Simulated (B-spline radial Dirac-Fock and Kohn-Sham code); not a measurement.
## Form factor and incoherent scattering function of Fr⁷⁵⁺

System: Fr⁷⁵⁺, configuration [Ne] 3s2.

The computed values come from an atomic code on a B-spline grid: configuration-average Dirac-Fock orbitals. f₀ is the Fourier transform of the spherical electron density, S the Waller-Hartree incoherent function, and s = sin θ/λ.

```
s (Å⁻¹)      f₀      S
      0  12.000  0.000
   0.05  11.998  0.002
    0.1  11.994  0.010
   0.15  11.986  0.022
    0.2  11.976  0.040
   0.25  11.962  0.062
    0.3  11.946  0.089
   0.35  11.926  0.120
    0.4  11.904  0.156
   0.45  11.879  0.197
    0.5  11.851  0.241
    0.6  11.786  0.343
    0.7  11.711  0.459
    0.8  11.626  0.588
    0.9  11.531  0.729
      1  11.426  0.879
    1.1  11.314  1.037
    1.2  11.193  1.200
    1.4  10.932  1.539
    1.6  10.647  1.883
    1.8  10.345  2.221
      2  10.031  2.549
    2.5   9.226  3.296
      3   8.439  3.948
    3.5   7.706  4.542
      4   7.040  5.107
      5   5.893  6.171
      6   4.928  7.115
```

f₀ starts at the number of electrons, 12, and has fallen to half at s ≈ 4.91 Å⁻¹. The sum of ⟨r²⟩ over the electrons is 0.08223 bohr².
